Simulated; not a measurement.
Geometry optimisation, DFT PBE, scalar-relativistic, plane waves, PAW.

Input:

```yaml
crystal:
  lattice:
    - [8.591347, 0.0, 0.0]
    - [0.0, 8.591347, 0.0]
    - [0.0, 0.0, 16.05]
  atoms:
    - { symbol: Al, position: [0.0, 0.0, 0.0623053] }
    - { symbol: Al, position: [0.3333333, 0.0, 0.0623053] }
    - { symbol: Al, position: [0.6666667, 0.0, 0.0623053] }
    - { symbol: Al, position: [0.0, 0.3333333, 0.0623053] }
    - { symbol: Al, position: [0.3333333, 0.3333333, 0.0623053] }
    - { symbol: Al, position: [0.6666667, 0.3333333, 0.0623053] }
    - { symbol: Al, position: [0.0, 0.6666667, 0.0623053] }
    - { symbol: Al, position: [0.3333333, 0.6666667, 0.0623053] }
    - { symbol: Al, position: [0.6666667, 0.6666667, 0.0623053] }
    - { symbol: Al, position: [0.1666667, 0.1666667, 0.1884735] }
    - { symbol: Al, position: [0.5, 0.1666667, 0.1884735] }
    - { symbol: Al, position: [0.8333333, 0.1666667, 0.1884735] }
    - { symbol: Al, position: [0.1666667, 0.5, 0.1884735] }
    - { symbol: Al, position: [0.5, 0.5, 0.1884735] }
    - { symbol: Al, position: [0.8333333, 0.5, 0.1884735] }
    - { symbol: Al, position: [0.1666667, 0.8333333, 0.1884735] }
    - { symbol: Al, position: [0.5, 0.8333333, 0.1884735] }
    - { symbol: Al, position: [0.8333333, 0.8333333, 0.1884735] }
    - { symbol: Al, position: [0.0, 0.0, 0.3146417] }
    - { symbol: Al, position: [0.3333333, 0.0, 0.3146417] }
    - { symbol: Al, position: [0.6666667, 0.0, 0.3146417] }
    - { symbol: Al, position: [0.0, 0.3333333, 0.3146417] }
    - { symbol: Al, position: [0.3333333, 0.3333333, 0.3146417] }
    - { symbol: Al, position: [0.6666667, 0.3333333, 0.3146417] }
    - { symbol: Al, position: [0.0, 0.6666667, 0.3146417] }
    - { symbol: Al, position: [0.3333333, 0.6666667, 0.3146417] }
    - { symbol: Al, position: [0.6666667, 0.6666667, 0.3146417] }
    - { symbol: Al, position: [0.4443621, 0.1300978, 0.4392523] }
    - { symbol: Cl, position: [0.4102055, -0.1084089, 0.4585981] }
    - { symbol: Cl, position: [0.6679872, 0.2197715, 0.4585981] }
    - { symbol: Cl, position: [0.2548936, 0.2789308, 0.4585981] }
basis:
  ecutwfc: 420.0
kpoints:
  mp_grid: { grid: [3, 3, 1] }
hamiltonian:
  xc: pbe
  pseudopotentials: { kind: paw, paw: { folder: soft_1 } }
scf:
  occupations: { method: gaussian, width: 0.15 }
  lower_state_search: "off"
relax:
  f_tol: 0.03
  max_steps: 60
  adjacent_minimum: "off"
  constraints: [{ sites: [0, 1, 2, 3, 4, 5, 6, 7, 8] }]
output:
  write_density: true
  write_potential: true
  elf: true
  volumetric_format: npy
```

Launched with:

```bash
$ dft run input.yaml --threads 4 --pin off --max-ram 10240MiB --backend cpu --events-out ev --progress --plain --runs-dir out
```

Where does it end, and by what steps?

The forces met the threshold. The force dipped under the threshold on the way, but the program's further checks kept it going. Limits of this set-up: coarse k mesh, thin slab, slab without dipole correction, odd electron count without spin, no dispersion correction for a molecule that may bind weakly, a typed lattice constant that wasn't relaxed here. After 15 steps the energy has fallen by 2.187 eV; Cl29 moved furthest, 1.69 Å.

```json
{"step": "0", "energy less start (eV)": "0.0000", "largest force component (eV/Å)": "2.008", "accepted": "yes"}
{"step": "1", "energy less start (eV)": "-1.0534", "largest force component (eV/Å)": "1.168", "accepted": "yes"}
{"step": "2", "energy less start (eV)": "-1.4969", "largest force component (eV/Å)": "0.560", "accepted": "yes"}
{"step": "3", "energy less start (eV)": "-1.7457", "largest force component (eV/Å)": "0.417", "accepted": "yes"}
{"step": "4", "energy less start (eV)": "-1.9533", "largest force component (eV/Å)": "0.344", "accepted": "yes"}
{"step": "5", "energy less start (eV)": "-2.0740", "largest force component (eV/Å)": "0.190", "accepted": "yes"}
{"step": "6", "energy less start (eV)": "-2.1367", "largest force component (eV/Å)": "0.124", "accepted": "yes"}
{"step": "7", "energy less start (eV)": "-2.1662", "largest force component (eV/Å)": "0.083", "accepted": "yes"}
{"step": "8", "energy less start (eV)": "-2.1801", "largest force component (eV/Å)": "0.026", "accepted": "yes"}
{"step": "9", "energy less start (eV)": "-2.1801", "largest force component (eV/Å)": "0.025", "accepted": "yes"}
{"step": "10", "energy less start (eV)": "-2.1816", "largest force component (eV/Å)": "0.138", "accepted": "yes"}
{"step": "11", "energy less start (eV)": "-2.1833", "largest force component (eV/Å)": "0.129", "accepted": "yes"}
{"step": "12", "energy less start (eV)": "-2.1812", "largest force component (eV/Å)": "0.118", "accepted": "no"}
{"step": "13", "energy less start (eV)": "-2.1860", "largest force component (eV/Å)": "0.021", "accepted": "yes"}
{"step": "14", "energy less start (eV)": "-2.1868", "largest force component (eV/Å)": "0.018", "accepted": "yes"}
{"step": "15", "energy less start (eV)": "-2.1872", "largest force component (eV/Å)": "0.021", "accepted": "yes"}
```

```xyz
31
Lattice="8.5913 0.0000 0.0000 0.0000 8.5913 0.0000 0.0000 0.0000 16.0500" Properties=species:S:1:pos:R:3
Al 0.000 0.000 1.000
Al 2.864 0.000 1.000
Al 5.728 0.000 1.000
Al 0.000 2.864 1.000
Al 2.864 2.864 1.000
Al 5.728 2.864 1.000
Al 0.000 5.728 1.000
Al 2.864 5.728 1.000
Al 5.728 5.728 1.000
Al 1.467 1.434 3.170
Al 4.316 1.450 3.172
Al 7.187 1.419 3.122
Al 1.427 4.305 3.119
Al 4.283 4.318 3.120
Al 7.144 4.291 3.094
Al 1.420 7.159 3.101
Al 4.290 7.166 3.127
Al 7.173 7.141 3.091
Al 0.031 -0.005 5.218
Al 2.963 0.072 5.227
Al 5.788 -0.101 5.197
Al -0.050 2.874 5.173
Al 2.792 2.952 5.453
Al 5.701 2.822 5.453
Al 0.001 5.734 5.223
Al 2.861 5.753 5.208
Al 5.729 5.651 5.225
Al 3.893 1.083 7.567
Cl 3.772 -0.508 8.980
Cl 5.809 2.213 7.955
Cl 2.409 2.692 8.064
```

Whether the end is a true minimum wasn't checked by a vibrational analysis.

The run took 3 min on 4 threads of Arm Neoverse V2 (shared host), peak memory 2.2 GiB.
